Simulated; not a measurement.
Basis-set extrapolation for `C#CN(C)[SiH3]` (PBE0-D4/def2-TZVP geometry, frozen core, the Gaussian-basis code of the program). Multiplicity 1, RHF reference.

```json
{"": "HF", "def2-TZVPP": "-461.075223", "def2-QZVPP": "-461.092277"}
{"": "MP2 correlation", "def2-TZVPP": "-0.809209", "def2-QZVPP": "-0.863275"}
{"": "CCSD(T) correlation", "def2-TZVPP": "-0.888729", "def2-QZVPP": "not run"}
```

Energies in hartree. Use E(X) = E(∞) + A·exp(−7.88·√X) for Hartree–Fock and E(X) = E(∞) + B·X^(−2.97) for correlation, with X = 3 and 4, and add CCSD(T) minus MP2 of the smaller set to the MP2 limit.

Task: What is the CCSD(T) energy at the basis-set limit?

Result: HF limit: -461.092277 + (-0.017054) × 0.13774 = -461.09463. MP2 limit: -0.863275 + (-0.054066) × 0.74074 = -0.90332. Higher-order term: -0.888729 − (-0.809209) = -0.07952. Total: -462.07747 hartree, 71.2 kcal/mol below CCSD(T)/def2-TZVPP.

Wall times of runs on this molecule (12 atoms): PBE0-D4/def2-TZVPP single point, 3.6 s; PBE0-D4/def2-TZVP vibrational analysis, 2.2 min. They ran on 4 threads of AMD EPYC 7R13. The hosts were shared with other jobs. The program was a development build.
